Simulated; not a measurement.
WC₃N₆O₃⁺, that is fac-W(N2)3(CO)3 with one electron fewer, relaxed as a doublet with UKS PBE-D4/def2-SVP, starting from the PBE-D4/def2-SVP geometry of the neutral singlet. Force threshold 0.03 eV/Å.

In the def2 sets W takes a core potential; there is no spin–orbit coupling. The name describes the singlet; other states may take another shape.

Start:

Cartesian coordinates in Å:
```
W 0.0146 0.0235 0.0053
N -0.2540 -0.8951 -1.8925
N -0.3958 -1.3817 -2.8993
C 0.2624 0.8868 1.8168
O 0.4112 1.3913 2.8540
N 0.3885 -1.9027 0.8223
N 0.5873 -2.9239 1.2560
C -0.3525 1.8504 -0.7795
O -0.5550 2.9054 -1.2251
N -2.0550 -0.2794 0.3827
N -3.1526 -0.4393 0.5832
C 1.9844 0.2982 -0.3592
O 3.1166 0.4666 -0.5648
```

**Question.** Estimate the energy that the relaxation releases and the steps that it takes.

**Answer.** 14.2 kJ/mol, in 5 steps; 16 s on 2 threads of AMD EPYC 7R13 on a shared host and a share (18 GiB) of an NVIDIA H100 80GB HBM3. No frequencies were taken in this run, so the end may be a saddle point.

**Question.** Does the start keep its bonding and symmetry?

**Answer.** By distances, no bond broke or formed. The bond that changes most is W1–N10, from 2.13 to 2.17 Å (atoms count from 1). Point group C3v at the start, Cs at the end, both within 0.05 Å.

**Question.** Predict the relaxed structure.

**Answer.** 
Cartesian coordinates in Å:
```
W 0.003 0.026 0.009
N -0.324 -0.890 -1.926
N -0.474 -1.368 -2.928
C 0.352 0.815 1.871
O 0.565 1.255 2.912
N 0.340 -1.930 0.875
N 0.531 -2.943 1.315
C -0.303 1.842 -0.896
O -0.459 2.859 -1.410
N -2.106 -0.324 0.378
N -3.197 -0.475 0.580
C 1.981 0.439 -0.306
O 3.091 0.694 -0.474
```
Bond lengths: 3 × N–W 2.17 Å; 3 × C–W 2.05 Å; 3 × N–N 1.12 Å; 3 × C–O 1.15 Å.
